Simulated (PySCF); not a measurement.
Al2(mu-OH)2(Me)4 (C₄H₁₄Al₂O₂), SMILES [CH3][Al]([OH])[CH3].[Al]([OH])([CH3])[CH3] (of the two monomers; the molecule is their bridged dimer), neutral, multiplicity 1.

The structure is a stationary point at PBE0-D3(BJ)/def2-SVP. The isomer is the one that the SMILES or the coordinates give; other isomers of the formula were not compared. The values are those of a single conformer.

All values below come from PBE0-D3(BJ)/def2-SVP in PySCF 2.14.0.

Frequencies are harmonic and unscaled.

Computed vibrational spectrum:
| mode | ν (cm⁻¹) | IR (km/mol) | moving atoms (share of kinetic energy) |
|---|---|---|---|
| 1 | 43 | 1.5 | C 58 %, H 27 %, O 15 % |
| 2 | 79 | 0.0 | H 55 %, C 45 % |
| 3 | 88 | 0.0 | H 97 % |
| 4 | 90 | 0.0 | H 78 %, C 22 % |
| 5 | 94 | 0.0 | H 97 % |
| 6 | 94 | 0.0 | H 97 % |
| 7 | 124 | 0.0 | C 62 %, H 36 % |
| 8 | 146 | 18.8 | H 39 %, C 30 %, Al 17 %, O 14 % |
| 9 | 156 | 8.4 | C 40 %, H 37 %, Al 15 % |
| 10 | 161 | 0.0 | C 41 %, Al 34 %, H 24 % |
| 11 | 171 | 0.0 | O 51 %, H 38 %, C 11 % |
| 12 | 181 | 0.0 | Al 44 %, H 31 %, C 14 %, O 10 % |
| 13 | 223 | 81.2 | H 70 %, O 14 %, Al 9 % |
| 14 | 293 | 0.0 | H 31 %, O 30 %, Al 27 %, C 12 % |
| 15 | 343 | 163.9 | O 46 %, H 41 %, C 8 % |
| 16 | 400 | 0.0 | H 48 %, Al 20 %, C 18 %, O 14 % |
| 17 | 491 | 0.0 | O 65 %, Al 27 % |
| 18 | 524 | 17.7 | C 43 %, O 36 %, H 20 % |
| 19 | 527 | 9.6 | O 47 %, H 28 %, Al 19 % |
| 20 | 572 | 0.0 | O 34 %, C 31 %, H 31 % |
| 21 | 586 | 4.3 | H 73 %, C 20 % |
| 22 | 590 | 0.0 | H 76 %, C 23 % |
| 23 | 604 | 9.0 | H 64 %, C 30 % |
| 24 | 605 | 0.0 | H 67 %, C 23 % |
| 25 | 611 | 94.4 | H 35 %, Al 25 %, C 23 %, O 16 % |
| 26 | 644 | 0.0 | O 41 %, H 32 %, C 14 %, Al 13 % |
| 27 | 651 | 0.0 | H 69 %, C 22 %, Al 9 % |
| 28 | 697 | 0.0 | Al 41 %, C 30 %, H 28 % |
| 29 | 714 | 251.6 | H 65 %, C 22 %, Al 13 % |
| 30 | 727 | 295.4 | Al 38 %, H 34 %, C 25 % |
| 31 | 749 | 271.8 | H 39 %, Al 35 %, C 18 % |
| 32 | 753 | 0.0 | H 51 %, Al 27 %, C 20 % |
| 33 | 864 | 0.0 | H 80 %, O 13 % |
| 34 | 864 | 523.2 | H 78 %, O 18 % |
| 35 | 1212 | 52.2 | H 79 %, C 20 % |
| 36 | 1213 | 0.0 | H 77 %, C 22 % |
| 37 | 1215 | 0.0 | H 79 %, C 20 % |
| 38 | 1216 | 115.6 | H 78 %, C 22 % |
| 39 | 1420 | 0.1 | H 95 % |
| 40 | 1423 | 0.0 | H 95 % |
| 41 | 1423 | 0.0 | H 95 % |
| 42 | 1427 | 0.1 | H 95 % |
| 43 | 1428 | 0.8 | H 96 % |
| 44 | 1430 | 0.0 | H 96 % |
| 45 | 1431 | 0.0 | H 96 % |
| 46 | 1433 | 5.7 | H 96 % |
| 47 | 3036 | 0.0 | H 97 % |
| 48 | 3036 | 17.7 | H 97 % |
| 49 | 3037 | 4.3 | H 97 % |
| 50 | 3037 | 0.0 | H 97 % |
| 51 | 3129 | 1.4 | H 91 %, C 9 % |
| 52 | 3129 | 0.0 | H 91 %, C 9 % |
| 53 | 3130 | 0.0 | H 91 %, C 9 % |
| 54 | 3130 | 41.3 | H 91 %, C 9 % |
| 55 | 3138 | 0.0 | H 91 %, C 9 % |
| 56 | 3138 | 39.0 | H 91 %, C 9 % |
| 57 | 3138 | 11.8 | H 91 %, C 9 % |
| 58 | 3138 | 0.0 | H 91 %, C 9 % |
| 59 | 3950 | 0.0 | H 94 % |
| 60 | 3952 | 241.4 | H 94 % |
